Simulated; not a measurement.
Ionisation ladder of hassium, from Hs to Hs16+. Each ion is in the ground configuration listed by NIST, and IE = E(next ion) - E(this ion). Method: scalar-relativistic Kohn-Sham, BLYP, spin-polarised, spherical densities, finite nucleus; open shells are filled with parallel spins first (spin-orbit coupling, left out, can overturn this in heavy ions); Fermi nuclear charge, rms radius 5.97 fm (estimated from 0.836 A^(1/3) + 0.57 fm); computed with a radial shooting solver on a logarithmic mesh with Libxc functionals.

[
 {"species": "Hs", "configuration": "[Rn] 5f14 6d6 7s2", "E (hartree)": "-42526.7718", "IE, Delta-SCF (eV)": "8.045", "-e(HOMO) (eV)": "3.908", "HOMO": "6d down", "IE, NIST (eV)": "7.6", "kind": "semi-emp.", "error (eV)": "+0.445"},
 {"species": "Hs+", "configuration": "[Rn] 5f14 6d5 7s2", "E (hartree)": "-42526.4761", "IE, Delta-SCF (eV)": "18.240", "-e(HOMO) (eV)": "14.424", "HOMO": "7s down", "IE, NIST (eV)": "18.2", "kind": "semi-emp.", "error (eV)": "+0.040"},
 {"species": "Hs2+", "configuration": "[Rn] 5f14 6d5 7s1", "E (hartree)": "-42525.8058", "IE, Delta-SCF (eV)": "29.398", "-e(HOMO) (eV)": "23.969", "HOMO": "6d up", "IE, NIST (eV)": "29.3", "kind": "semi-emp.", "error (eV)": "+0.098"},
 {"species": "Hs3+", "configuration": "[Rn] 5f14 6d4 7s1", "E (hartree)": "-42524.7255", "IE, Delta-SCF (eV)": "38.852", "-e(HOMO) (eV)": "34.344", "HOMO": "7s up", "IE, NIST (eV)": "37.7", "kind": "semi-emp.", "error (eV)": "+1.152"},
 {"species": "Hs4+", "configuration": "[Rn] 5f14 6d4", "E (hartree)": "-42523.2977", "IE, Delta-SCF (eV)": "51.303", "-e(HOMO) (eV)": "45.214", "HOMO": "6d up", "IE, NIST (eV)": "51.2", "kind": "semi-emp.", "error (eV)": "+0.103"},
 {"species": "Hs5+", "configuration": "[Rn] 5f14 6d3", "E (hartree)": "-42521.4124", "IE, Delta-SCF (eV)": "63.917", "-e(HOMO) (eV)": "57.545", "HOMO": "6d up", "IE, NIST (eV)": "64.0", "kind": "semi-emp.", "error (eV)": "-0.083"},
 {"species": "Hs6+", "configuration": "[Rn] 5f14 6d2", "E (hartree)": "-42519.0634", "IE, Delta-SCF (eV)": "77.055", "-e(HOMO) (eV)": "70.445", "HOMO": "6d up", "IE, NIST (eV)": "78.1", "kind": "semi-emp.", "error (eV)": "-1.045"},
 {"species": "Hs7+", "configuration": "[Rn] 5f14 6d1", "E (hartree)": "-42516.2317", "IE, Delta-SCF (eV)": "90.633", "-e(HOMO) (eV)": "83.826", "HOMO": "6d up", "IE, NIST (eV)": "91.7", "kind": "semi-emp.", "error (eV)": "-1.067"},
 {"species": "Hs8+", "configuration": "[Rn] 5f14", "E (hartree)": "-42512.9010", "IE, Delta-SCF (eV)": "159.59", "-e(HOMO) (eV)": "147.69", "HOMO": "5f", "IE, NIST (eV)": "160", "kind": "theory", "error (eV)": "-0.3"},
 {"species": "Hs9+", "configuration": "[Rn] 5f13", "E (hartree)": "-42507.0362", "IE, Delta-SCF (eV)": "183.88", "-e(HOMO) (eV)": "167.76", "HOMO": "6p down", "IE, NIST (eV)": "174", "kind": "theory", "error (eV)": "+10.0"},
 {"species": "Hs10+", "configuration": "[Rn] 5f12", "E (hartree)": "-42500.2786", "IE, Delta-SCF (eV)": "208.95", "-e(HOMO) (eV)": "188.10", "HOMO": "6p down", "IE, NIST (eV)": "206", "kind": "theory", "error (eV)": "+2.8"},
 {"species": "Hs11+", "configuration": "[Rn] 5f11", "E (hartree)": "-42492.5999", "IE, Delta-SCF (eV)": "234.74", "-e(HOMO) (eV)": "209.00", "HOMO": "6p down", "IE, NIST (eV)": "227", "kind": "theory", "error (eV)": "+7.7"},
 {"species": "Hs12+", "configuration": "[Rn] 5f10", "E (hartree)": "-42483.9733", "IE, Delta-SCF (eV)": "261.23", "-e(HOMO) (eV)": "230.43", "HOMO": "6p down", "IE, NIST (eV)": "258", "kind": "theory", "error (eV)": "+3.2"},
 {"species": "Hs13+", "configuration": "[Rn] 5f9", "E (hartree)": "-42474.3734", "IE, Delta-SCF (eV)": "288.37", "-e(HOMO) (eV)": "252.36", "HOMO": "6p down", "IE, NIST (eV)": "285", "kind": "theory", "error (eV)": "+3.4"},
 {"species": "Hs14+", "configuration": "[Rn] 5f8", "E (hartree)": "-42463.7761", "IE, Delta-SCF (eV)": "316.13", "-e(HOMO) (eV)": "274.78", "HOMO": "6p down", "IE, NIST (eV)": "314", "kind": "theory", "error (eV)": "+2.1"},
 {"species": "Hs15+", "configuration": "[Rn] 5f7", "E (hartree)": "-42452.1584", "IE, Delta-SCF (eV)": "351.47", "-e(HOMO) (eV)": "297.68", "HOMO": "6p down", "IE, NIST (eV)": "351", "kind": "theory", "error (eV)": "+0.5"},
 {"species": "Hs16+", "configuration": "[Rn] 5f6", "E (hartree)": "-42439.2423", "IE, Delta-SCF (eV)": "380.89", "-e(HOMO) (eV)": "321.59", "HOMO": "6p down", "IE, NIST (eV)": "371", "kind": "theory", "error (eV)": "+9.9"}
]

Reference values: NIST Atomic Spectra Database (exp. = measured, semi-emp. = semi-empirical, theory = theoretical value adopted there). The ionisation energy per charge of the ion left behind rises most, in proportion, at Hs8+ ([Rn] 5f14), from 11.329 to 17.732 eV. Against the entries that are not theoretical the mean signed error is +0.9 % and the largest +5.9 %. Open shells are spherical and high-spin; term and fine-structure splittings are not resolved. Spin-orbit splitting is averaged out at the scalar-relativistic level.

Timing: 18 timed runs behind this needed 0.46 to 0.53 s of wall time each (median 0.49 s), on one thread (processor not recorded).
